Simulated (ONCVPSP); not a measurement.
## curium ONCV: all-electron and pseudo phase curves

ONCVPSP 4.0.1 input, shortened (lines: element, Z, core and valence counts, functional; n l f; lmax; l rc ep ncon nbas qcut; lloc lpopt rc5 dvloc0; l nproj debl; icmod fcfact rcfact), PBE, scalar-relativistic:

```
  Cm 96.00   13    5        4      upf
    1    0    2.00
    2    0    2.00
    2    1    6.00
    3    0    2.00
    3    1    6.00
    3    2   10.00
    4    0    2.00
    4    1    6.00
    4    2   10.00
    4    3   14.00
    5    0    2.00
    5    1    6.00
    5    2   10.00
    5    3    7.00
    6    0    2.00
    6    1    6.00
    6    2    2.00
    7    0    1.00
    3
    0    2.15    0.00    4    8    5.40
    1    1.75    0.00    3    7    4.40
    2    3.40    0.00    4    8    5.10
    3    1.45    0.00    3    8   13.80
    4    5    1.20    0.00
    0    2    1.00
    1    2    2.50
    2    2    3.30
    3    2    0.60
    0    0.00    0.00
```

The phase is arctan(r·R′/R) of the radial function R(r), unwrapped; energies in Ha, scanned from -4 to 5 Ha. A pole is an energy at which the radial function vanishes at the test radius. The pseudo phase is shifted by a multiple of π to meet the all-electron one at the reference energy, and phase errors are pseudo minus all-electron; the curves can meet again beyond the range given. Levels narrower than the energy grid can be missing from the lists of poles.

For each channel, where are the poles, and over which energies does the pseudopotential scatter like the atom?

```
channel  radius (bohr)  reference energy (Ha)  poles, all-electron     poles, pseudo  unbroken range about the reference energy with phases within 0.05 rad  phase error 1 Ha above the reference energy (rad)
      s           2.18                  -0.16          -1.77, 4.12       -1.77, 3.99                                                        the whole range                                             -0.002
      p           1.78                  -0.93                 1.05              1.05                                                              below 4.6                                             -0.000
      d           3.46                  -0.06           0.20, 2.23  0.20, 2.21, 4.28                                                              below 0.8                                             -0.067
      f           1.47                  -0.22                 0.95              0.95                                                        the whole range                                             -0.000
```

Note: ghosts flagged at negative energy: s at -144.5 eV; GHOST(+) flagged for p at 44.0 eV, d at 114.2 eV. A true bound ghost makes a file unfit for plane-wave use.

Phases in the f channel:

```csv
E (Ha),all-electron,pseudo
-3.98,1.233,1.233
-3.74,1.216,1.216
-3.50,1.196,1.196
-3.26,1.172,1.172
-3.02,1.144,1.144
-2.78,1.110,1.110
-2.54,1.067,1.067
-2.30,1.011,1.011
-2.06,0.937,0.937
-1.82,0.833,0.833
-1.58,0.680,0.680
-1.34,0.446,0.445
-1.10,0.092,0.092
-0.86,-0.351,-0.351
-0.62,-0.750,-0.750
-0.38,-1.029,-1.029
-0.14,-1.211,-1.211
0.10,-1.335,-1.335
0.34,-1.423,-1.423
0.58,-1.491,-1.491
0.82,-1.545,-1.545
1.06,-1.591,-1.591
1.30,-1.631,-1.631
1.54,-1.668,-1.668
1.78,-1.703,-1.703
2.02,-1.738,-1.738
2.26,-1.775,-1.775
2.50,-1.813,-1.813
2.74,-1.856,-1.856
2.98,-1.904,-1.904
3.22,-1.962,-1.962
3.46,-2.032,-2.032
3.70,-2.121,-2.120
3.94,-2.237,-2.236
4.18,-2.395,-2.393
4.42,-2.610,-2.607
4.66,-2.892,-2.887
4.90,-3.219,-3.213
```

The ONCVPSP run behind this took 6.2 s (wall time) on one thread (processor not recorded).
